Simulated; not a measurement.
The gradient vanishes at this geometry of Si(OH)4 (point group C2v).

```xyz
9

O      1.1705     1.4806     0.0000
Si     0.0000     0.2830     0.0000
O     -1.2523    -0.8836     0.0000
O     -1.1706     1.4806     0.0000
O      1.2524    -0.8836     0.0000
H      2.0576     1.0828     0.0000
H     -1.0069    -1.8213     0.0000
H     -2.0576     1.0827     0.0000
H      1.0070    -1.8212     0.0000
```
Charge 0, spin multiplicity 1.

Problem. Minimum or saddle, according to PBE/def2-TZVP, restricted?

Solution. First-order saddle, 217i cm⁻¹. Harmonic wavenumbers (cm⁻¹): 217i, 239, 414, 414, 424, 483, 486, 544, 569, 630, 692, 805 (the lowest ones). The lowest imaginary mode moves mainly H7, H9. Stepping along it and relaxing lowers the energy by 49.1 kcal/mol: the bonds are kept (that point against this one: O–Si 1.65 against 1.67/1.71 Å; sorted bond angles differing by up to 61°), and the point group is then S4 (minimum).
